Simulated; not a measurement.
Po III, configuration [Hg] 6p(up 1.5, down 0.5) (fractional occupations, a model configuration).

Calculated with a radial shooting solver on a logarithmic mesh with Libxc functionals: non-relativistic Kohn-Sham, LDA (Slater exchange, Perdew-Wang correlation), spin-polarised, spherical densities, point nucleus; relativity is left out, which matters for an element this heavy.

Energy parts (hartree):
| part | energy |
|---|---|
| total | -20670.2484 |
| kinetic | 20663.8315 |
| electron-nucleus | -49112.8826 |
| Hartree | 8146.0957 |
| exchange-correlation | -367.2929 |

Orbitals (lengths in bohr, moments of r in powers of bohr):
| orbital | occ. | eigenvalue (hartree) | <r^4> | <r> |
|---|---|---|---|---|
| 1s up | 1 | -3051.659 | 4.742e-07 | 0.01802 |
| 1s down | 1 | -3051.658 | 4.742e-07 | 0.01802 |
| 2s up | 1 | -517.9430 | 0.00007544 | 0.07571 |
| 2s down | 1 | -517.9426 | 0.00007544 | 0.07571 |
| 2p up | 3 | -499.4396 | 0.00004700 | 0.06390 |
| 2p down | 3 | -499.4390 | 0.00004700 | 0.06390 |
| 3s up | 1 | -125.4499 | 0.002509 | 0.1901 |
| 3s down | 1 | -125.4494 | 0.002509 | 0.1901 |
| 3p up | 3 | -116.5647 | 0.002199 | 0.1807 |
| 3p down | 3 | -116.5642 | 0.002199 | 0.1807 |
| 3d up | 5 | -99.92239 | 0.001438 | 0.1572 |
| 3d down | 5 | -99.92191 | 0.001438 | 0.1572 |
| 4s up | 1 | -29.08794 | 0.05293 | 0.4135 |
| 4s down | 1 | -29.08714 | 0.05293 | 0.4135 |
| 4p up | 3 | -25.14675 | 0.05591 | 0.4153 |
| 4p down | 3 | -25.14591 | 0.05591 | 0.4153 |
| 4d up | 5 | -17.83868 | 0.06258 | 0.4174 |
| 4d down | 5 | -17.83780 | 0.06257 | 0.4174 |
| 4f up | 7 | -7.87180 | 0.08230 | 0.4204 |
| 4f down | 7 | -7.87087 | 0.08228 | 0.4204 |
| 5s up | 1 | -5.68995 | 1.182 | 0.9016 |
| 5s down | 1 | -5.68769 | 1.181 | 0.9015 |
| 5p up | 3 | -4.31742 | 1.577 | 0.9599 |
| 5p down | 3 | -4.31482 | 1.573 | 0.9595 |
| 5d up | 5 | -2.04601 | 3.749 | 1.153 |
| 5d down | 5 | -2.04103 | 3.699 | 1.151 |
| 6s up | 1 | -1.10384 | 41.78 | 2.193 |
| 6s down | 1 | -1.08100 | 41.85 | 2.190 |
| 6p up | 1.5 | -0.79144 | 75.98 | 2.530 |
| 6p down | 0.5 | -0.76786 | 77.75 | 2.538 |

The highest occupied level is 6p down at -20.894 eV. Spin moment in Bohr magnetons: 1. Virial ratio -V/T = 2.00031. The electron density at the nucleus is 4.258e+05 e/bohr^3. The density falls to 0.001 e/bohr^3 at r = 4.13 bohr.

Cost: the run behind this took 0.18 s of wall time on one thread (processor not recorded).
